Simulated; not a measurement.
Consider the cleavage of the Si–Si bond: `FBO[SiH2][SiH3]` + `BOCO` → `BOCO[SiH3]` + `FBO[SiH3]`.

Isolated molecules relaxed with PBE0-D4/def2-TZVP; ΔE leaves out vibrations. CBS: MP2 limit from def2 TZ/QZ plus the TZ coupled-cluster correction, frozen cores. DFT in def2-TZVPP. B3LYP here is the variant with VWN-RPA as its local correlation; programs differ in this. Each species was taken in one conformer, which may not be the lowest.

| level | ΔE (kJ/mol) | difference from CCSD(T)/CBS |
| --- | --- | --- |
| r2SCAN-D4 | -77.9 | 8.1 |
| PBE0-D4 | -67.1 | 18.9 |
| ωB97X-V | -82.7 | 3.3 |
| ωB97M-V | -87.5 | -1.5 |
| B2PLYP | -91.2 | -5.2 |
| PBE | -60.5 | 25.5 |
| r2SCAN | -78.0 | 8.0 |
| PBE0 | -68.1 | 17.9 |
| B3LYP | -86.3 | -0.3 |
| HF/def2-TZVPP | -110.1 | -24.1 |
| SCS-MP2/def2-TZVPP | -99.7 | -13.7 |
| CCSD/def2-TZVPP | -89.7 | -3.7 |
| CCSD(T)/def2-TZVPP | -86.7 | -0.7 |
| SCS-MP2/def2-QZVPP | -99.9 | -13.9 |
| MP2/CBS(def2) | -95.2 | -9.2 |
| CCSD/CBS(def2) | -89.0 | -3.0 |
| CCSD(T)/CBS | -86.0 | 0 |

Largest T1 diagnostic among the species: 0.013.

From PBE to PBE0 (25 % exact exchange), in def2-TZVPP and without D4, ΔE moves by −7.7 kJ/mol. In def2-TZVPP, CCSD(T) changes the Hartree–Fock value by +23.4 kJ/mol (the triples alone add +3.0 kJ/mol) and MP2 changes it by +14.3 kJ/mol.

CCSD(T)/CBS has its own doubt, a few kJ/mol and more with outer-core shells, so smaller differences from it don't rank the levels.

Wall times of runs on species here (8 to 12 atoms): PBE0-D4/def2-TZVPP single point (4 runs), 2.3 to 3.4 s each; B97M-V/def2-TZVPP single point (3 runs), 8 to 12 s each; MP2/def2-QZVPP single point (4 runs), 15 to 21 s each; PBE0-D4/def2-TZVP vibrational analysis (3 runs), 2 to 3.2 min each. They ran on 2 to 4 threads of various AMD EPYC, Arm Neoverse and Intel Xeon processors (where recorded). Some hosts were shared with other jobs. The program was a development build.
